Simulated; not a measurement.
Reactions of C₂H₈S₂Si, SMILES `CCSS[SiH3]`.

Computed with an electronic-structure code on PBE0-D4/def2-TZVP structures; ΔE is electronic, products minus reactants. CCSD(T)/CBS adds triple-zeta CCSD(T) − MP2 to the extrapolated MP2 energy (def2 sets, frozen cores). This one scheme is used for every species, atoms too. Open shells (•) are unrestricted, without spin–orbit coupling. Spin–orbit coupling would lower the free atoms: a little for C, S, Si. def2 core potentials past Kr. Bonds to Br, Ga, In, Se are less sure, by a few kJ/mol each and by 10 to 20 or more in all where they break to atoms, as the def2 sets lack core-valence functions. Scalar relativity is left out up to krypton. One conformer a species, not always the lowest.

| reaction | CCSD/CBS(def2) (kJ/mol) | CCSD(T)/CBS(def2) (kJ/mol) |
| --- | --- | --- |
| `CCSS[SiH3]` → `CCSS` + `[SiH2]` | 288 | 295 |
| `CCSS[SiH3]` → `C[Si](C)(S)S` | -194 | -192 |
| `CCSS[SiH3]` + `NC(Cl)=[Se]` → `[SiH3]NC(Cl)=[Se]` + `CCSS` | 10 | 10 |
| `CCSS[SiH3]` → 2 C• + 8 H• + 2 S• + Si• | 4365 | 4429 |
| `CCSS[SiH3]` + `C#CS` → `C#CS[SiH3]` + `CCSS` | -2 | -1 |
| `CCSS[SiH3]` + H₂ → `CSS[SiH3]` + CH₄ | -66 | -61 |
| `CCSS[SiH3]` → `CSS[SiH3]` + `[CH2]` (triplet) | 430 | 442 |
| `CCSS[SiH3]` + `[OH][In]([F])[SH]` → `[F][In]([SH])[O][SiH3]` + `CCSS` | -46 | -41 |
| `CCSS[SiH3]` + `[OH][GaH2]` → `CC[O][GaH2]` + `[SiH3]SS` | 61 | 64 |
| `CCSS[SiH3]` + `[OH][GaH][Br]` → `[SiH3][O][GaH][Br]` + `CCSS` | -44 | -40 |

Largest T1 diagnostic: 0.016, for `[OH][In]([F])[SH]`.

Wall times of runs on species here (2 to 13 atoms): PBE0-D4/def2-TZVP relaxation (19 runs), 0.15 s to 2.7 min each; PBE0-D4/def2-TZVP vibrational analysis (18 runs), 0.15 s to 9.5 min each. They ran on 2 to 4 threads of various AMD EPYC, Arm Neoverse and Intel Xeon processors (where recorded). Some hosts were shared with other jobs. The program was a development build.
